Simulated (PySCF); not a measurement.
Method: B3LYP-D3(BJ)/def2-TZVP // PBE-D3(BJ)/def2-SVP run with PySCF. Gas-phase values, no solvent. One relaxed conformer stands for a flexible species; it need not be the lowest. B3LYP has the VWN-RPA correlation part, as in Gaussian. 

Reference species: [Hf(F)3(OCH3)] (neutral, multiplicity 1).

```yaml
mean_distance_from_the_central_atom_to_its_bonded_neighbours: 1.924 Å
coordination_number: 4
charge on the central atom (Mulliken): 1.68 e
```

Changed species: [Hf(F)3(NH2)] (Y = NH2; the reference has Y = OCH3).

### Question
Predict the effect on the mean distance from the central atom to its bonded neighbours, coordination number and charge on the central atom (Mulliken).

### Answer
the mean distance from the central atom to its bonded neighbours goes up by 0.027 Å, to 1.951 Å; the coordination number is nearly the same; the charge on the central atom (Mulliken) decreases by 0.04 e, to 1.64 e.
